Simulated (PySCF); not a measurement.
States of one metal complex from SC-NEVPT2 in the d shell, PySCF, above the ground state:

```csv
2S+1,degeneracy,energy / cm⁻¹,f (electric dipole)
5,1,0,–
5,1,9599,7.4e-06
5,1,9913,0
5,1,10973,8.4e-06
5,1,11286,1.1e-05
3,1,17620,–
3,1,17851,–
3,1,17908,–
3,1,18550,–
3,1,19591,–
3,1,19965,–
3,1,20351,–
```

**Question.** Which of these complexes, all computed at model or optimised geometries, gave the data?
A. [CrCl5]3- (d4, square pyramidal)
B. [Fe(NCSe)4]2- (d6, tetrahedral)
C. [CrI3]- (d4, trigonal planar)
D. [FeF6]4- (d6, octahedral)

**Answer.** A. [CrCl5]3- (d4, square pyramidal) has 5A1, then 5A1 at 9599, 5A2 at 9913 cm⁻¹ (NEVPT2). The others: [CrI3]- (d4, trigonal planar) has 5E', then 5E'' at 4655, 5A1' at 5885 cm⁻¹ (NEVPT2); [FeF6]4- (d6, octahedral) has 5B2g (from 5T2g), then 5Eg (from 5T2g) at 741, 5B1g (from 5Eg) at 6943 cm⁻¹ (NEVPT2); [Fe(NCSe)4]2- (d6, tetrahedral) has 5A'' (from 5E), then 5A' (from 5E) at 329, 5A' (from 5T2) at 4258 cm⁻¹ (NEVPT2).

On [CrCl5]3-: No frequencies were computed for the optimised geometry. NEVPT2 lifts 5A2 from 8088 to 9913 cm⁻¹; on the d shell alone such lifts tend to overshoot.

Run times: 4 timed runs behind this (inputs of 4 to 13 atoms) took 9.8 s to 1.7 min of wall time each, on one thread of Arm Neoverse V2 or Intel Xeon 6975P-C. The hosts were shared, so the times are rough.
